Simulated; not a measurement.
The nuclear charge of the mendelevium ion Md2+ is varied continuously with 99 electrons held in [Rn] 5f13. Method: scalar-relativistic Kohn-Sham, SCAN, spin-unpolarised, spherical densities, finite nucleus; meta-GGA in the generalised Kohn-Sham scheme; Fermi nuclear charge, rms radius 5.89 fm (estimated from 0.836 A^(1/3) + 0.57 fm); computed with a radial shooting solver on a logarithmic mesh with Libxc functionals. By the Hellmann-Feynman theorem dE/dZ = E(electron-nucleus)/Z, the electronic potential at the nucleus (averaged over a nucleus of fixed radius). The scalar-relativistic energy here is not variational (the density holds large components alone), so the two differ by a part that grows with Z.

Z = 100: E (hartree) -34697.5683; E(electron-nucleus)/Z (hartree) -893.040; HOMO 5f; e(HOMO) (eV) -6.638; <r> HOMO (bohr) 1.176
Z = 100.1: E (hartree) -34788.3484; E(electron-nucleus)/Z (hartree) -894.660; HOMO 5f; e(HOMO) (eV) -7.860; <r> HOMO (bohr) 1.163
Z = 100.2: E (hartree) -34879.2965; E(electron-nucleus)/Z (hartree) -896.282; HOMO 5f; e(HOMO) (eV) -9.124; <r> HOMO (bohr) 1.151
Z = 100.3: E (hartree) -34970.4128; E(electron-nucleus)/Z (hartree) -897.905; HOMO 5f; e(HOMO) (eV) -10.425; <r> HOMO (bohr) 1.140
Z = 100.4: E (hartree) -35061.6975; E(electron-nucleus)/Z (hartree) -899.530; HOMO 5f; e(HOMO) (eV) -11.763; <r> HOMO (bohr) 1.129
Z = 100.5: E (hartree) -35153.1508; E(electron-nucleus)/Z (hartree) -901.157; HOMO 5f; e(HOMO) (eV) -13.133; <r> HOMO (bohr) 1.119
Z = 100.6: E (hartree) -35244.7729; E(electron-nucleus)/Z (hartree) -902.785; HOMO 5f; e(HOMO) (eV) -14.535; <r> HOMO (bohr) 1.110
Z = 100.7: E (hartree) -35336.5641; E(electron-nucleus)/Z (hartree) -904.416; HOMO 5f; e(HOMO) (eV) -15.966; <r> HOMO (bohr) 1.100
Z = 100.8: E (hartree) -35428.5245; E(electron-nucleus)/Z (hartree) -906.049; HOMO 5f; e(HOMO) (eV) -17.426; <r> HOMO (bohr) 1.091
Z = 100.9: E (hartree) -35520.6544; E(electron-nucleus)/Z (hartree) -907.683; HOMO 5f; e(HOMO) (eV) -18.913; <r> HOMO (bohr) 1.083
Z = 101: E (hartree) -35612.9540; E(electron-nucleus)/Z (hartree) -909.320; HOMO 5f; e(HOMO) (eV) -20.426; <r> HOMO (bohr) 1.075
Z = 101.1: E (hartree) -35705.4236; E(electron-nucleus)/Z (hartree) -910.960; HOMO 5f; e(HOMO) (eV) -21.964; <r> HOMO (bohr) 1.067
Z = 101.2: E (hartree) -35798.0634; E(electron-nucleus)/Z (hartree) -912.601; HOMO 5f; e(HOMO) (eV) -23.527; <r> HOMO (bohr) 1.059
Z = 101.3: E (hartree) -35890.8738; E(electron-nucleus)/Z (hartree) -914.245; HOMO 5f; e(HOMO) (eV) -25.115; <r> HOMO (bohr) 1.052
Z = 101.4: E (hartree) -35983.8548; E(electron-nucleus)/Z (hartree) -915.891; HOMO 5f; e(HOMO) (eV) -26.725; <r> HOMO (bohr) 1.045
Z = 101.5: E (hartree) -36077.0069; E(electron-nucleus)/Z (hartree) -917.539; HOMO 5f; e(HOMO) (eV) -28.359; <r> HOMO (bohr) 1.038
Z = 101.6: E (hartree) -36170.3301; E(electron-nucleus)/Z (hartree) -919.190; HOMO 5f; e(HOMO) (eV) -30.014; <r> HOMO (bohr) 1.031
Z = 101.7: E (hartree) -36263.8250; E(electron-nucleus)/Z (hartree) -920.844; HOMO 5f; e(HOMO) (eV) -31.692; <r> HOMO (bohr) 1.024
Z = 101.8: E (hartree) -36357.4915; E(electron-nucleus)/Z (hartree) -922.499; HOMO 5f; e(HOMO) (eV) -33.391; <r> HOMO (bohr) 1.018
Z = 101.9: E (hartree) -36451.3303; E(electron-nucleus)/Z (hartree) -924.158; HOMO 5f; e(HOMO) (eV) -35.111; <r> HOMO (bohr) 1.011
Z = 102: E (hartree) -36545.3412; E(electron-nucleus)/Z (hartree) -925.818; HOMO 5f; e(HOMO) (eV) -36.852; <r> HOMO (bohr) 1.005

The central difference of E at Z = 101 is -923.846 hartree, to compare with the third column; the second derivative is -17 hartree.

Run times: 21 timed runs behind this needed 0.2 to 0.22 s of wall time each (median 0.22 s), on one thread (processor not recorded).
